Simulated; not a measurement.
Computed order of ionisation of moscovium. At each step one electron was removed from each of the four highest sub-shells of the ion before, moves of one valence electron (up to charge 6) and the configuration listed by NIST were tried, and the lowest configuration was kept. All-electron calculation, Dirac Kohn-Sham, BLYP, spin-unpolarised, spherical densities, finite nucleus; Fermi nuclear charge, rms radius of each element as measured or else 0.836 A^(1/3) + 0.57 fm. Program: a radial shooting solver on a logarithmic mesh with Libxc functionals. Sub-shells are occupied by j as written (lower j first in brackets).

species	lowest configuration found	margin to the next tried (eV)	IE (eV)
Mc	[Rn] 5f14 6d10 7s2 7p(1/2: 2, 3/2: 1)	-	5.382
Mc+	[Rn] 5f14 6d10 7s2 7p(1/2: 2, 3/2: 0)	5.697	18.312
Mc2+	[Rn] 5f14 6d10 7s2 7p(1/2: 1, 3/2: 0)	10.155	27.508
Mc3+	[Rn] 5f14 6d10 7s2	10.679	48.469
Mc4+	[Rn] 5f14 6d10 7s1	3.575	59.808
Mc5+	[Rn] 5f14 6d10	4.645	77.311
Mc6+	[Rn] 5f14 6d(3/2: 4, 5/2: 5)	5.668	92.420
Mc7+	[Rn] 5f14 6d(3/2: 4, 5/2: 4)	5.954	108.06
Mc8+	[Rn] 5f14 6d(3/2: 4, 5/2: 3)	6.246	124.18
Mc9+	[Rn] 5f14 6d(3/2: 4, 5/2: 2)	6.542	140.76
Mc10+	[Rn] 5f14 6d(3/2: 4, 5/2: 1)	6.844	157.76
Mc11+	[Rn] 5f14 6d(3/2: 4, 5/2: 0)	7.149	182.62
Mc12+	[Rn] 5f14 6d(3/2: 3, 5/2: 0)	57.103	201.05
Mc13+	[Rn] 5f14 6d(3/2: 2, 5/2: 0)	58.058	219.84

Spin polarisation and multiplet splitting are left out, so open shells lie too high by an amount that depends on their filling.

Time and hardware: 15 timed runs behind this took 0.15 to 2.7 s of wall time each (median 0.16 s), on one thread (processor not recorded).
